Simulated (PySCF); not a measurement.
A series of related compounds: `[CH3][Ga]([CH3])[CH3]`, C$_{3}$H$_{9}$Ga; SMILES S=C=[N][Ga]([N]=C=S)[N]=C=S, C$_{3}$GaN$_{3}$S$_{3}$; Ga(SiH3)3 ([SiH3][Ga]([SiH3])[SiH3], GaH$_{9}$Si$_{3}$); Ga(SMe)3, C$_{3}$H$_{9}$GaS$_{3}$; SMILES [Br][Ga]([Br])[Br], Br$_{3}$Ga; Ga(CN)3 (N#[C][Ga]([C]#N)[C]#N, C$_{3}$GaN$_{3}$); SMILES [NH2][Ga]([NH2])[NH2], GaH$_{6}$N$_{3}$.

PySCF 2.14.0 with density-fitted response routines calculation with geometry from PBE0-D3(BJ)/def2-SVP and GIAO B3LYP/pcSseg-1 (pcSseg-2 on Ga) shieldings; relativity neglected, in vacuum, single conformer, fast rotation and ring inversion assumed for equivalent nuclei.

Chemical shifts δ = σref − σ; $^{71}$Ga vs [Ga(H2O)6]3+, all at this level.

Q: How does the $^{71}$Ga shift change along the series?

A: 
| compound | change | δ (ppm) | HOMO–LUMO gap (eV) |
| --- | --- | --- | --- |
| GaMe3 | base | 873 | 6.39 |
| Ga(NCS)3 | ligand (all three): Me to NCS | 157 | 4.60 |
| Ga(SiH3)3 | ligand (all three): Me to SiH3 | 1145 | 4.30 |
| Ga(SMe)3 | ligand (all three): Me to SMe | 659 | 5.95 |
| GaBr3 | ligand (all three): Me to Br | 511 | 5.91 |
| Ga(CN)3 | ligand (all three): Me to CN | 305 | 6.10 |
| Ga(NH2)3 | ligand (all three): Me to NH2 | 496 | 6.36 |

Relativistic effects, spin–orbit coupling among them, are left out; they matter for Br, Ga and for the light atoms bonded to it.

Cost: 7 timed runs behind this (B3LYP/pcSseg-1 Ga:pcSseg-2 NMR shielding; inputs of 4 to 16 atoms) needed 13 s to 1.8 min of wall time each (median 51 s), on one thread of Arm Neoverse V1 or Intel Xeon at 2.5 GHz. The hosts were shared with other jobs.
